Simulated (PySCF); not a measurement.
Sg⁶⁸⁺: ionisation energy

Sg⁶⁸⁺ [Kr] 4d2 [4d3/2^2, M_J = 2] → Sg⁶⁹⁺ [Kr] 4d1 [4d3/2^1, M_J = 3/2], as a difference of total energies. All numbers are calculated (PySCF 2.14, the two-component X2C-1e Hamiltonian, in an even-tempered Gaussian basis (15 s from 14 bohr⁻², ratio 2.8; 14 p from 18 bohr⁻², ratio 2.8; 9 d from 18 bohr⁻², ratio 2.8; 3 f from 64 bohr⁻², ratio 3)). Correlated levels: [Ar] 3d10 frozen; the 88 highest virtual spinors dropped. "Screened" scales the spin-orbit matrix elements by Boettger's factors to mimic the two-electron term; Breit and QED terms are absent.

| method | ionisation energy (eV) |
| --- | --- |
| GHF (spin-free) | 4870.1 |
| GMP2 (spin-free) | 4869.7 |
| GHF (screened spin-orbit) | 4939.3 |
| GMP2 (screened spin-orbit) | 4939.3 |

Breit and QED terms and the two-electron picture change are absent.

The spin-free rows relax to the high-spin LS determinant and lack the spin-orbit shift.

The labels give the starting determinants; with spin-orbit coupling the two ends relaxed to ⟨J²⟩ = 6.00, ⟨L²⟩ = 10.36, ⟨S²⟩ = 1.89 and ⟨J²⟩ = 3.75, ⟨L²⟩ = 6.43, ⟨S²⟩ = 1.18.

For comparison: 4940 ± 50 eV (theoretical estimate listed by NIST; NIST Atomic Spectra Database, ionization energies).
